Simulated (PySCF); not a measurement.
Constitutional and geometric isomers with formula CH4BN. Isolated molecules, 0 K electronic values unless said otherwise. One relaxed conformer stands for each flexible species; it need not be the lowest. Strings in code marks are SMILES. Quantity: electronic energy of isomers of CH4BN relative to `CB=N`. Level 1: PBE-D3(BJ)/def2-TZVP // PBE0-D3(BJ)/def2-TZVP (PySCF). Level 2: ωB97X-D3(BJ)/def2-TZVP // PBE0-D3(BJ)/def2-TZVP (PySCF).

| case | level 1 (kcal/mol) | level 2 (kcal/mol) |
|---|---|---|
| `B=NC` | 16.1 | 17.0 |
| `C=BN` | 19.3 | 20.7 |
| `BN=C` | 20.3 | 23.3 |
| `[H]/N=C\B` (H–B–C–N torsion 88°) | 54.0 | withheld |
| `[H]/B=C/N` (B–C–N–H torsion 18°) | 70.5 | 72.4 |

Fit level 2 = a + b·x to the 4 complete rows by least squares, with x = level 1 in kcal/mol. Give a, b and the rms residual, and predict the withheld value.

Means of the 4 rows: x̄ = 31.55, ȳ = 33.35 kcal/mol. Σ(x − x̄)² = 2032.4 and Σ(x − x̄)(y − ȳ) = 2041.6, so b = 1.005 and a = ȳ − b·x̄ = 1.64 kcal/mol. The rms residual is 0.77 kcal/mol. At x = 54 the line gives 55.9 kcal/mol. The run for `[H]/N=C\B` (H–B–C–N torsion 88°) gave 53.6 kcal/mol, so the line is off by 2.3 kcal/mol, more than twice the rms residual.

Codes: PySCF.
